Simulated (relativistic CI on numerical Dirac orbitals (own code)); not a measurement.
## Inner-shell lines of Nd XXVIII

Calculated at this level of theory: Dirac-Coulomb-Breit CI, separate exchange-only KLI orbitals for each configuration, model QED (radiative potential, 1s self-energy scaled to tabulated hydrogen-like ionisation energies), valence Slater integrals scaled by 0.85 (own radial code, finite nucleus).

CI space (outside the closed core [Ne] 3s2 3d10): 3p⁶4s²4p³, 3p⁵4s²4p³4d, 3p⁵4s²4p³5s, 3p⁵4s²4p³5d, 3p⁶4s4p⁴, 3p⁵4s4p⁴5s. Levels of other configurations are missing.

The table holds the strongest lines. The upper levels have an inner-shell vacancy. Auger decay, open to those above the ionisation limit, is not computed, and radiative decays to configurations outside the model are missing too. Absolute energies can be off by a few tenths of a per cent, and at this charge the scaling can make term splittings too narrow, so close lines can change order. LS names give the leading component, which can be well under half, for lower levels too. Brackets number the levels in order of energy.

```
  λ (Å)                    Upper                 Lower   A (s⁻¹)  gA (s⁻¹)
9.53001   3p⁵4s²4p³4d ²D5/2 [27]  3p⁶4s²4p³ ²P°3/2 [1]  4.99e+12  2.99e+13
 9.5204   3p⁵4s²4p³4d ⁴P5/2 [60]  3p⁶4s²4p³ ⁴S°3/2 [2]  1.25e+13  7.47e+13
9.51498   3p⁵4s²4p³4d ²D3/2 [29]  3p⁶4s²4p³ ²P°3/2 [1]  1.04e+13  4.16e+13
9.51054   3p⁵4s²4p³4d ⁴F5/2 [67]  3p⁶4s²4p³ ⁴S°3/2 [2]  4.17e+12  2.50e+13
9.51053   3p⁵4s²4p³4d ²F7/2 [76]  3p⁶4s²4p³ ²D°5/2 [3]  5.41e+12  4.33e+13
9.50727   3p⁵4s²4p³4d ²F7/2 [79]  3p⁶4s²4p³ ²D°5/2 [3]  1.39e+13  1.11e+14
9.50558   3p⁵4s²4p³4d ²D5/2 [80]  3p⁶4s²4p³ ²D°5/2 [3]  7.86e+12  4.72e+13
9.50209   3p⁵4s²4p³4d ²P1/2 [31]  3p⁶4s²4p³ ²P°3/2 [1]  1.23e+13  2.47e+13
 9.5016   3p⁵4s²4p³4d ²D5/2 [32]  3p⁶4s²4p³ ²P°3/2 [1]  1.74e+13  1.04e+14
 9.5002   3p⁵4s²4p³4d ²D3/2 [33]  3p⁶4s²4p³ ²P°3/2 [1]  7.06e+12  2.82e+13
9.49763  3p⁵4s²4p³4d ²D5/2 [127]  3p⁶4s²4p³ ²P°3/2 [5]  1.48e+13  8.89e+13
9.49055   3p⁵4s²4p³4d ²D3/2 [98]  3p⁶4s²4p³ ²P°1/2 [4]  2.13e+13  8.54e+13
9.48205   3p⁵4s²4p³4d ⁴P5/2 [78]  3p⁶4s²4p³ ⁴S°3/2 [2]  4.66e+12  2.80e+13
9.47812  3p⁵4s²4p³4d ²D3/2 [135]  3p⁶4s²4p³ ²P°3/2 [5]  1.46e+13  5.84e+13
9.46469  3p⁵4s²4p³4d ²D5/2 [138]  3p⁶4s²4p³ ²P°3/2 [5]  4.66e+12  2.79e+13
9.46352   3p⁵4s²4p³4d ²P3/2 [95]  3p⁶4s²4p³ ²D°5/2 [3]  1.15e+13  4.62e+13
8.83241  3p⁵4s²4p³4d ⁴P5/2 [169]  3p⁶4s²4p³ ²D°5/2 [3]  4.14e+12  2.48e+13
8.81852  3p⁵4s²4p³4d ²D3/2 [165]  3p⁶4s²4p³ ⁴S°3/2 [2]  8.57e+12  3.43e+13
8.81733  3p⁵4s²4p³4d ²D5/2 [149]  3p⁶4s²4p³ ²P°3/2 [1]  1.00e+13  6.01e+13
8.81396  3p⁵4s²4p³4d ⁴D3/2 [150]  3p⁶4s²4p³ ²P°3/2 [1]  6.72e+12  2.69e+13
8.81044  3p⁵4s²4p³4d ²F7/2 [173]  3p⁶4s²4p³ ²D°5/2 [3]  1.04e+13  8.28e+13
8.75801  3p⁵4s²4p³4d ²P3/2 [213]  3p⁶4s²4p³ ²P°3/2 [5]  7.83e+12  3.13e+13
8.75043  3p⁵4s²4p³4d ²D5/2 [214]  3p⁶4s²4p³ ²P°3/2 [5]  8.32e+12  4.99e+13
7.46545  3p⁵4s²4p³5d ²P3/2 [271]  3p⁶4s²4p³ ²P°3/2 [1]  1.17e+13  4.69e+13
7.46476  3p⁵4s²4p³5d ²D5/2 [272]  3p⁶4s²4p³ ²P°3/2 [1]  8.47e+12  5.08e+13
7.46192  3p⁵4s²4p³5d ⁴P1/2 [274]  3p⁶4s²4p³ ²P°3/2 [1]  1.35e+13  2.70e+13
7.46119  3p⁵4s²4p³5d ²F7/2 [342]  3p⁶4s²4p³ ²D°5/2 [3]  6.77e+12  5.41e+13
7.46022  3p⁵4s²4p³5d ⁴P5/2 [319]  3p⁶4s²4p³ ⁴S°3/2 [2]  5.95e+12  3.57e+13
7.45943  3p⁵4s²4p³5d ²D5/2 [346]  3p⁶4s²4p³ ²D°5/2 [3]  1.02e+13  6.13e+13
 7.4592  3p⁵4s²4p³5d ²P3/2 [347]  3p⁶4s²4p³ ²D°5/2 [3]  1.08e+13  4.31e+13
7.45741  3p⁵4s²4p³5d ²D5/2 [422]  3p⁶4s²4p³ ²P°3/2 [5]  4.02e+12  2.41e+13
7.43233  3p⁵4s²4p³5d ²D5/2 [438]  3p⁶4s²4p³ ²P°3/2 [5]  5.04e+12  3.02e+13
7.42003  3p⁵4s²4p³5d ²F7/2 [390]  3p⁶4s²4p³ ²D°5/2 [3]  3.39e+12  2.71e+13
7.01288  3p⁵4s²4p³5d ⁴G5/2 [481]  3p⁶4s²4p³ ⁴S°3/2 [2]  4.24e+12  2.54e+13
7.00735  3p⁵4s²4p³5d ²D5/2 [454]  3p⁶4s²4p³ ²P°3/2 [1]  5.51e+12  3.30e+13
```

Time and hardware: the calculation behind this took 0.68 s of wall time on one thread (processor not recorded).
